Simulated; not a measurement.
Input:

Input:
```yaml
crystal:
  periodic: [false, false, false]
  atoms:
    - {symbol: As, position_ang: [0.00045192, -0.00002513, 0.03588445]}
    - {symbol: H, position_ang: [-0.85415354, -1.15899954, -0.38484631]}
    - {symbol: H, position_ang: [-0.58425653, 1.31537723, -0.38651254]}
    - {symbol: H, position_ang: [1.42349666, -0.15554841, -0.41282789]}
basis:
  gaussian:
    orbitals: def2-TZVPD
hamiltonian:
  xc: {name: revPBE}
total_charge: 1
magnetization: {spin_polarized: true, initial_magnetization: 1}
output: {forces: true}
```

Question: What final total energy does it print?

Answer: -2237.13189 Eh (revPBE/def2-TZVPD). The basis has 81 functions.
